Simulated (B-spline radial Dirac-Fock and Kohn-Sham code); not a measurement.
**X-ray scattering factor of Ra⁶⁹⁺**

System: the Ra⁶⁹⁺ ion in the configuration [Ar] 3d1.

The computed values come from an atomic code on a B-spline grid: configuration-average Dirac-Fock orbitals. f₀ is the Fourier transform of the spherical electron density, S the Waller-Hartree incoherent function, and s = sin θ/λ. The electron scattering factor follows from the Mott-Bethe formula f_e = 0.023934 Å⁻¹·(Z − f₀)/s².

```csv
s (Å⁻¹),f₀,S,f_e (Å)
0,19.000,0.000,–
0.04,18.997,0.003,1032.199
0.06,18.993,0.007,458.780
0.07,18.991,0.010,337.075
0.09,18.985,0.016,203.928
0.12,18.973,0.029,114.729
0.15,18.957,0.046,73.443
0.2,18.924,0.081,41.331
0.25,18.882,0.126,26.468
0.32,18.807,0.206,16.173
0.41,18.685,0.336,9.869
0.52,18.497,0.533,6.152
0.67,18.176,0.867,3.723
0.86,17.672,1.380,2.276
1.1,16.903,2.142,1.406
1.41,15.745,3.240,0.870
1.8,14.144,4.676,0.546
2.3,12.087,6.425,0.343
2.95,9.758,8.370,0.215
3.77,7.669,10.268,0.135
4.83,6.137,12.009,0.084
6.17,5.037,13.550,0.052
7.9,3.871,15.008,0.032
```

f₀ starts at the number of electrons, 19, and has fallen to half at s ≈ 3.05 Å⁻¹. The sum of ⟨r²⟩ over the electrons is 0.2577 bohr². For an ion f_e diverges as s goes to zero, because of the net charge.
